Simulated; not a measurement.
Task: Mt I, 109 electrons, occupied as [Rn] 5f14 6d6 7s2 7p1 (a chosen configuration; the ground configuration is not known). Calculated with a radial shooting solver on a logarithmic mesh with Libxc functionals: non-relativistic Kohn-Sham, BLYP, spin-polarised, spherical densities, point nucleus; open shells are filled with parallel spins first (spin-orbit coupling, left out, can overturn this in heavy ions); relativity is left out, which matters for an element this heavy. Some entries of the table are withheld. Estimate them.

| orbital | occ. | eigenvalue (hartree) | r(max) (bohr) |
|---|---|---|---|
| 1s up | 1 | -5250.432 | 0.009206 |
| 1s down | 1 | -5250.432 | 0.009206 |
| 2s up | 1 | -942.7763 | 0.04958 |
| 2s down | 1 | -942.7701 | 0.04958 |
| 2p up | 3 | -917.3088 | 0.03829 |
| 2p down | 3 | -917.3039 | 0.03829 |
| 3s up | 1 | -251.5749 | 0.1326 |
| 3s down | 1 | -251.5724 | 0.1326 |
| 3p up | 3 | -238.6307 | 0.1238 |
| 3p down | 3 | -238.6284 | 0.1238 |
| 3d up | 5 | -214.4193 | 0.09581 |
| 3d down | 5 | -214.4155 | 0.09581 |
| 4s up | 1 | -69.75638 | 0.2830 |
| 4s down | 1 | -69.75278 | 0.2830 |
| 4p up | 3 | -63.42234 | 0.2785 |
| 4p down | 3 | -63.41841 | 0.2785 |
| 4d up | 5 | -51.51551 | 0.2644 |
| 4d down | 5 | -51.51069 | 0.2644 |
| 4f up | 7 | -34.75013 | 0.2173 |
| 4f down | 7 | -34.74556 | 0.2173 |
| 5s up | 1 | -16.58222 | 0.5570 |
| 5s down | 1 | -16.57339 | 0.5571 |
| 5p up | 3 | -13.85308 | 0.5664 |
| 5p down | 3 | -13.84430 | 0.5664 |
| 5d up | 5 | -8.91355 | 0.5869 |
| 5d down | 5 | -8.90402 | 0.5870 |
| 5f up | 7 | -2.68967 | 0.6344 |
| 5f down | 7 | -2.67345 | 0.6343 |
| 6s up | 1 | -2.65937 | 1.144 |
| 6s down | 1 | -2.59095 | 1.139 |
| 6p up | 3 | -1.80024 | (1) |
| 6p down | 3 | -1.72447 | (2) |
| 6d up | 5 | -0.49422 | 1.483 |
| 6d down | 1 | -0.41495 | 1.480 |
| 7s up | 1 | -0.23933 | 2.818 |
| 7s down | 1 | -0.20464 | 2.889 |
| 7p up | 1 | -0.09549 | 3.492 |
| 7p down | 0 | -0.07401 | 3.651 |

Result: 
(1) 6p up r(max) (bohr): 1.223
(2) 6p down r(max) (bohr): 1.217

Timing: the run behind this took 0.27 s on one thread (processor not recorded).
